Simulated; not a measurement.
The numbers below are computed, except where a source is named.
The thorium ion Th20+, 70 electrons, occupied as [Xe] 4f14 5d2.

Level of theory: Dirac Kohn-Sham, PBE, spin-unpolarised, spherical densities, finite nucleus; open shells fill j = l - 1/2 first; Fermi nuclear charge, rms radius 5.7848 fm (a radial shooting solver on a logarithmic mesh with Libxc functionals).

Energy parts (hartree):
total: -26382.1378
kinetic: 31930.6726
electron-nucleus: -66614.6584
Hartree: 8744.7919
exchange-correlation: -442.9438

Orbitals (lengths in bohr, moments of r in powers of bohr; <r^-3> diverges for s and p1/2; r(max) is where P^2 peaks):
orbital,occ.,eigenvalue (hartree),<r^-3>,<1/r>,r(max)
1s1/2,2,-4046.175,-,117.8,0.008453
2s1/2,2,-762.5899,-,29.66,0.05021
2p1/2,2,-736.0866,-,29.63,0.03601
2p3/2,4,-609.9169,32630,22.22,0.04469
3s1/2,2,-202.7862,-,10.82,0.1415
3p1/2,2,-190.6072,-,10.74,0.1311
3p3/2,4,-161.6737,8027,8.782,0.1484
3d3/2,4,-142.0072,1426,8.686,0.1143
3d5/2,6,-136.0619,1111,8.282,0.1189
4s1/2,2,-62.38814,-,4.647,0.3151
4p1/2,2,-56.90271,-,4.541,0.3111
4p3/2,4,-49.39080,2108,3.870,0.3446
4d3/2,4,-40.54064,350.2,3.692,0.3326
4d5/2,6,-39.14149,266.1,3.552,0.3423
4f5/2,6,-27.52745,65.21,3.288,0.2922
4f7/2,8,-27.16524,61.26,3.235,0.2964
5s1/2,2,-24.75053,-,2.138,0.6480
5p1/2,2,-22.55332,-,2.047,0.6646
5p3/2,4,-20.55996,571.6,1.821,0.7267
5d3/2,2,-17.15364,87.41,1.666,0.7694
5d5/2,0,-16.80546,67.08,1.622,0.7873
6s1/2,0,-13.18134,-,1.183,1.199
6p1/2,0,-12.22302,-,1.133,1.248
6p3/2,0,-11.45390,225.7,1.043,1.338

The highest occupied level is 5d3/2 at -466.77 eV. Summed over all electrons, <r^2> = 11.36 bohr^2, which gives a Langevin (diamagnetic) susceptibility term of -9 x 10^-6 cm^3/mol. The electron density at the nucleus is 5.216e+06 e/bohr^3. For comparison, the ionisation energy in NIST's Atomic Spectra Database is 480 eV (theoretical). In exact Kohn-Sham theory the highest level is minus the ionisation energy, but local and semilocal functionals leave it too shallow, through self-interaction and a potential that decays too fast; potentials with the right tail come closer.

Beside tabulated values, note that spin-unpolarised runs miss the spin-polarisation part of the exchange energy of open shells.

Run time: the calculation behind this took 0.14 s of wall time on one thread (processor not recorded).
